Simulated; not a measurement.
PBE against PBE0 for GeH5Si (SMILES [SiH2][GeH3]), multiplicity 2. Each level is taken at its own relaxed geometries (where no basis is named, def2-TZVP; DFT functionals carry a dispersion term only where D3 is named).

The structure compared is the lowest at PBE0 among those that both levels reach and that pass the checks made (modes over 15 cm⁻¹, clear bonding, no singlet with degenerate open orbitals and, where defined, T1 under 0.022 for singlets or 0.03 for open shells and <S²> within 0.1 of the pure value). Its geometry at PBE0:

```xyz
7

Si     1.3909     0.0645     0.3099
Ge    -0.9618     0.1318     0.0172
H      2.1485     0.6326    -0.8393
H      1.9108    -1.2939     0.6289
H     -1.4096     1.5817    -0.2273
H     -1.4244    -0.7268    -1.1759
H     -1.6542    -0.3901     1.2863
```
Charge 0, spin multiplicity 2.

```csv
quantity,PBE,PBE0,PBE − PBE0
mean Ge–H bond (Å),1.549,1.538,+0.011
mean Si–Ge bond (Å),2.382,2.372,+0.010
mean Si–H bond (Å),1.499,1.489,+0.010
highest mode (cm⁻¹),2158,2224,-66
harmonic zero-point energy (kcal/mol),23.07,23.90,-0.83
```

The ab initio and DFT runs are unrestricted. Only some starts were tried; other isomers or loose complexes may lie lower. Modes are matched by rank, not by symmetry. 

PBE0 is itself an approximate functional, so these are differences between two approximations. Differences are taken before rounding.
Like structures have the same bonds, angles within 12° and torsions within 30°; open shells and d-metal species must also agree within 0.045 Å and 12 % in the top mode, and such a diatomic may not be both longer by over 0.015 Å and stiffer by over 3 % at one level, to screen out the grossest mismatches of electronic state.
Bonds are judged by distance (1.2 times the sum of covalent radii, 1.32 for bridging hydrogen, 1.5 where pieces are held stiffly; atoms across a flat four-ring of two O, N, S or halogen bridges, and doubly bridged s-block atoms, are not joined).
